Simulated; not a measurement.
Reaction (hydrogenolysis of the Al–Cl bond): `[SiH3][CH2][AlH][Cl]` + H₂ → `[AlH2][CH2][SiH3]` + HCl

Program: an electronic-structure code. Geometries: PBE0-D4/def2-TZVP. ΔE: electronic, gas phase. CCSD(T)/CBS adds triple-zeta CCSD(T) − MP2 to the extrapolated MP2 energy (def2 sets, frozen cores). This one scheme is used for every species. DFT in def2-TZVPP. B3LYP here is the variant with VWN-RPA as its local correlation; programs differ in this. HSE06 is defined as in plane-wave codes. Each species was taken in one conformer, which may not be the lowest.

| level | ΔE (kJ/mol) | difference from CCSD(T)/CBS |
| --- | --- | --- |
| LDA (SPW92) | 148.2 | -8.5 |
| PBE-D4 | 152.8 | -3.9 |
| revPBE-D4 | 153.4 | -3.3 |
| BLYP-D4 | 154.5 | -2.2 |
| r2SCAN-D4 | 161.8 | 5.1 |
| B97M-V | 146.0 | -10.7 |
| PBE0-D4 | 153.0 | -3.7 |
| B3LYP-D4 | 154.5 | -2.2 |
| r2SCANh-D4 | 161.1 | 4.4 |
| r2SCAN0-D4 | 160.0 | 3.3 |
| HSE06-D4 | 153.2 | -3.5 |
| BHLYP-D4 | 155.7 | -1.0 |
| CAM-B3LYP-D4 | 151.6 | -5.1 |
| ωB97X-V | 152.7 | -4.0 |
| ωB97M-V | 155.2 | -1.5 |
| B2PLYP | 153.8 | -2.9 |
| PBE | 149.2 | -7.5 |
| revPBE | 147.9 | -8.8 |
| BLYP | 147.7 | -9.0 |
| r2SCAN | 160.8 | 4.1 |
| PBE0 | 149.7 | -7.0 |
| B3LYP | 148.8 | -7.9 |
| r2SCANh | 160.0 | 3.3 |
| r2SCAN0 | 158.7 | 2.0 |
| BHLYP | 149.9 | -6.8 |
| CAM-B3LYP | 148.0 | -8.7 |
| LC-ωPBE | 148.6 | -8.1 |
| RPA@PBE/def2-TZVPP | 144.1 | -12.6 |
| CCSD/def2-SVP | 146.3 | -10.4 |
| CCSD(T)/def2-SVP | 148.1 | -8.6 |
| HF/def2-TZVPP | 145.9 | -10.8 |
| MP2/def2-TZVPP | 161.5 | 4.8 |
| SCS-MP2/def2-TZVPP | 154.9 | -1.8 |
| CCSD/def2-TZVPP | 148.8 | -7.9 |
| CCSD(T)/def2-TZVPP | 151.8 | -4.9 |
| HF/def2-QZVPP | 145.6 | -11.1 |
| MP2/def2-QZVPP | 164.2 | 7.5 |
| SCS-MP2/def2-QZVPP | 157.9 | 1.2 |
| MP2/CBS(def2) | 166.5 | 9.8 |
| CCSD/CBS(def2) | 153.8 | -2.9 |
| CCSD(T)/CBS | 156.7 | 0 |

Largest T1 diagnostic among the species: 0.010.

Leaving LDA and LC-ωPBE aside and taking each functional with its dispersion term where it has one, the values spread over 15.8 kJ/mol, from B97M-V to r2SCAN-D4. The D4 term adds +5.7 kJ/mol with B3LYP and +3.3 kJ/mol with PBE0; it sums over pairs of atoms, weighted by their polarisabilities, and B3LYP, whose exchange is more repulsive, gets the larger term. At CCSD(T), def2-SVP lies −8.6 kJ/mol from the extrapolated value and def2-TZVPP −4.9 kJ/mol.

CCSD(T)/CBS has its own doubt, a few kJ/mol and more with outer-core shells, so smaller differences from it don't rank the levels.

Wall-clock times of runs on species here (2 to 10 atoms): CCSD(T)/def2-QZVPP single point (2 runs), 0.15 to 0.95 s each; PBE-D4/def2-TZVPP single point (4 runs), 0.1 to 7 s each; B3LYP-D4/def2-TZVPP single point (4 runs), 0.1 to 12 s each; r2SCAN-D4/def2-TZVPP single point (4 runs), 0.2 to 11 s each; LC-wPBE/def2-TZVPP single point (2 runs), 1.7 to 7 s each; PBE0-D4/def2-TZVP vibrational analysis (4 runs), 0.15 s to 5.2 min each. They ran on 2 threads of Intel Xeon 6975P-C or Intel Xeon Platinum 8259CL (where recorded). Some hosts were shared with other jobs. The program was a development build.
